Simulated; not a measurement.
Reactions of `[F][GaH][CH2][GaH2]`.

Isolated molecules relaxed with PBE0-D4/def2-TZVP; ΔE leaves out vibrations. CBS: MP2 limit from def2 TZ/QZ plus the TZ coupled-cluster correction, frozen cores. This one scheme is used for every species. Triplets are unrestricted, without spin–orbit coupling. Elements past krypton have def2 core potentials. For Ga, I outer-core shells are correlated without core-valence functions, which leaves a few kJ/mol of doubt a bond. Scalar relativity is left out up to krypton. Each species was taken in one conformer, which may not be the lowest. Close contacts that the SMILES don't draw, and that count in the energies: Ga···F 2.19 Å in `[F][GaH][CH2][GaH2]`; Ga···O 2.24 Å in `O[SiH2][CH2][GaH2]`.

Question: Order these by ΔE at CCSD(T)/CBS, lowest first. (Best estimate.)
A. `[F][GaH][CH2][GaH2]` + `BN[SiH2][SiH3]` → `B[NH][GaH][F]` + `[SiH3][SiH2][CH2][GaH2]`
B. `[F][GaH][CH2][GaH2]` + `CC[SiH3]` → `[CH3][GaH][F]` + `[SiH3]C[CH2][GaH2]`
C. `[F][GaH][CH2][GaH2]` + `B1CN1` → `[GaH2][N]1BC1` + `[CH3][GaH][F]`
D. `[F][GaH][CH2][GaH2]` + `NBF` → `[NH2][GaH2]` + `FB[CH2][GaH][F]`
E. `[F][GaH][CH2][GaH2]` + `[CH3][AlH][SH]` → `[CH3][AlH][S][GaH2]` + `[CH3][GaH][F]`
F. `[F][GaH][CH2][GaH2]` → `[CH2]` (triplet) + `[F][GaH][GaH2]`
G. `[F][GaH][CH2][GaH2]` + `O[SiH2]CBF` → `FB[CH2][GaH][F]` + `O[SiH2][CH2][GaH2]`
H. `[F][GaH][CH2][GaH2]` + `BI` → `[F][GaH][I]` + `B[CH2][GaH2]`

Answer: E (-77.4 kJ/mol), H (-56.9 kJ/mol), C (-41.5 kJ/mol), G (-5.2 kJ/mol), A (+17.7 kJ/mol), B (+40.1 kJ/mol), D (+76.3 kJ/mol), F (+466.9 kJ/mol).

Largest T1 diagnostic: 0.014, for `[F][GaH][GaH2]`.

Wall-clock times of runs on species here (3 to 13 atoms): PBE0-D4/def2-TZVP relaxation (21 runs), 2.3 to 98 s each on 2 to 4 threads, plus one NVIDIA H100 GPU for one of the runs; PBE0-D4/def2-TZVP vibrational analysis (20 runs), 1.9 s to 3.8 min each on 2 to 4 threads, plus one NVIDIA H100 GPU for one of the runs. They ran on various AMD EPYC, Arm Neoverse and Intel Xeon processors (where recorded). Some hosts and some GPUs were shared with other jobs. The program was a development build.
